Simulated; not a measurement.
The numbers below are computed, except where a source is named.
Rf4+, configuration [Hg] 5f14 6p5.5 6f0.5 (fractional occupations, a model configuration).

Level of theory: Dirac Kohn-Sham, PBEsol, spin-unpolarised, spherical densities, point nucleus; open shells are shared between the two j in proportion to 2j + 1 (a radial shooting solver on a logarithmic mesh with Libxc functionals).

Energy parts (eV):
| part | energy |
|---|---|
| total | -1054879.73 |
| kinetic | 1415451.89 |
| electron-nucleus | -2834941.95 |
| Hartree | 380842.23 |
| exchange-correlation | -16231.90 |

Orbitals (lengths in bohr, moments of r in powers of bohr):
orbital,occ.,eigenvalue (eV),<r>,<r^2>,<r^4>
1s1/2,2,-157779.8,0.01119,0.0001799,9.762e-08
2s1/2,2,-30988.12,0.04610,0.002596,0.00001236
2p1/2,2,-29967.64,0.03660,0.001734,6.783e-06
2p3/2,4,-22760.77,0.04864,0.002889,0.00001647
3s1/2,2,-8145.630,0.1211,0.01697,0.0004412
3p1/2,2,-7687.837,0.1130,0.01505,0.0003660
3p3/2,4,-5974.417,0.1345,0.02106,0.0006952
3d3/2,4,-5297.871,0.1151,0.01555,0.0004257
3d5/2,6,-4980.554,0.1211,0.01710,0.0005054
4s1/2,2,-2250.085,0.2607,0.07697,0.008477
4p1/2,2,-2037.951,0.2575,0.07569,0.008387
4p3/2,4,-1564.582,0.2978,0.1008,0.01471
4d3/2,4,-1243.356,0.2904,0.09717,0.01440
4d5/2,6,-1161.731,0.3017,0.1046,0.01662
4f5/2,6,-738.3881,0.2827,0.09262,0.01471
4f7/2,8,-715.1935,0.2880,0.09598,0.01573
5s1/2,2,-565.6652,0.5248,0.3083,0.1326
5p1/2,2,-476.4698,0.5388,0.3264,0.1510
5p3/2,4,-349.3592,0.6225,0.4352,0.2691
5d3/2,4,-222.3409,0.6732,0.5147,0.3954
5d5/2,6,-203.8533,0.7009,0.5579,0.4656
5f5/2,6,-61.4901,0.9147,0.9957,1.850
5f7/2,8,-58.4542,0.9405,1.054,2.092
6s1/2,2,-119.7764,1.133,1.432,2.914
6p1/2,1.83333,-91.8387,1.240,1.722,4.310
6p3/2,3.66667,-70.1554,1.476,2.436,8.628
6d3/2,0,-39.5356,1.932,4.221,27.38
6d5/2,0,-37.7213,2.019,4.604,32.44
6f5/2,0.214286,-17.4795,3.714,15.46,354.2
6f7/2,0.285714,-17.3510,3.757,15.81,368.7
7s1/2,0,-37.8171,2.552,7.223,72.72
7p1/2,0,-30.7144,2.901,9.343,122.1
7p3/2,0,-26.6843,3.323,12.24,206.2
7f5/2,0,-10.4970,6.624,49.84,3470
7f7/2,0,-10.4245,6.677,50.62,3574

The highest occupied level is 6f7/2 at -17.351 eV. The configuration is held as typed, so some empty levels lie below it. Summed over all electrons, <r^2> = 48.99 bohr^2, which gives a Langevin (diamagnetic) susceptibility term of -38.8 x 10^-6 cm^3/mol.

Cost: the calculation behind this took 0.26 s on one thread (processor not recorded).
